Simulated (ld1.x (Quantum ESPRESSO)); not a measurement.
Pseudopotential generation for Pu: ultrasoft, LDA (PZ), scalar-relativistic.

ld1.x (Quantum ESPRESSO) 7.5 was run on this input:

```
&input
   title='Pu', zed=94., rel=1, dft='PZ', iswitch=3,
   config='[Rn] 5f6 6d0 7s2 7p0',
   nld=4, rlderiv=4.85, eminld=-2.0, emaxld=5.0, deld=0.02
 /
 &inputp
   pseudotype=3, tm=.true., lloc=-2, rcloc=1.75,
   nlcc=.true., new_core_ps=.true., rcore=1.25,
   file_pseudopw='Pu.UPF', file_wfcaegen='ae.wfc', file_wfcncgen='nc.wfc', file_beta='beta', file_chi='chi', file_wfcusgen='us.wfc'
 /
8
7S  1  0   2.00   0.00  3.55  3.80  0.0
7S  1  0   0.00   2.85  3.55  3.80  0.0
7P  2  1   0.00   0.00  3.65  4.45  0.0
7P  2  1   0.00   0.45  3.65  4.45  0.0
6D  3  2   0.00   0.00  2.25  2.80  0.0
6D  3  2   0.00   0.45  2.25  2.80  0.0
5F  4  3   6.00   0.00  1.40  1.60  0.0
5F  4  3   0.00   2.45  1.40  1.60  0.0
 &test
   configts(1)='5f6 6d0 7s2 7p0'
 /
```

Command:

```bash
ld1.x < Pu.in > Pu.out
```

Resulting log (shortened: banner, matrices, multipoles, cross overlaps and the repeated all-electron block are left out):

```
[... start of the log left out ...]
      Wfc-us  7S rcutus= 3.787  Estimated cut-off energy=     3.29 Ry

      Wfc   7P  rcut= 3.694  Using Troullier-Martins method
      Wfc-us  7P rcutus= 4.400  Estimated cut-off energy=     3.74 Ry

      Wfc   7P  rcut= 3.694  Using Troullier-Martins method
      Wfc-us  7P rcutus= 4.400  Estimated cut-off energy=     4.61 Ry

      Wfc   6D  rcut= 2.241  Using Troullier-Martins method
      Wfc-us  6D rcutus= 2.806  Estimated cut-off energy=    14.23 Ry

      Wfc   6D  rcut= 2.241  Using Troullier-Martins method
      Wfc-us  6D rcutus= 2.806  Estimated cut-off energy=    15.82 Ry

      Wfc   5F  rcut= 1.393  Using Troullier-Martins method
      Wfc-us  5F rcutus= 1.619  Estimated cut-off energy=    60.11 Ry

      Wfc   5F  rcut= 1.393  Using Troullier-Martins method
      Wfc-us  5F rcutus= 1.619  Estimated cut-off energy=    94.16 Ry

       Warning: n=1, l=0 expected 0 nodes, found 1
       Setting wfc to zero for this iteration
       (This warning will only be printed once per wavefunction)

       Zero norm: self consistency problem; state:  3 (l=  0, j=0.0)

     ------------------- End of pseudopotential generation -------------------

     Computing logarithmic derivative in   4.83304

 %%%%%%%%%%%%%%%%%%%%%%%%%%%%%%%%%%%%%%%%%%%%%%%%%%%%%%%%%%%%%%%%%%%%%%%%%%%%%%
     Error in routine run_pseudo (1):
     Errors in PS-KS equation
 %%%%%%%%%%%%%%%%%%%%%%%%%%%%%%%%%%%%%%%%%%%%%%%%%%%%%%%%%%%%%%%%%%%%%%%%%%%%%%

     stopping ...
```

The run stopped because the pseudo-atom solver did not find the valence states with the expected number of nodes, which is the usual sign of a ghost state.

The run took about 3.1 s on one core of a shared server CPU.
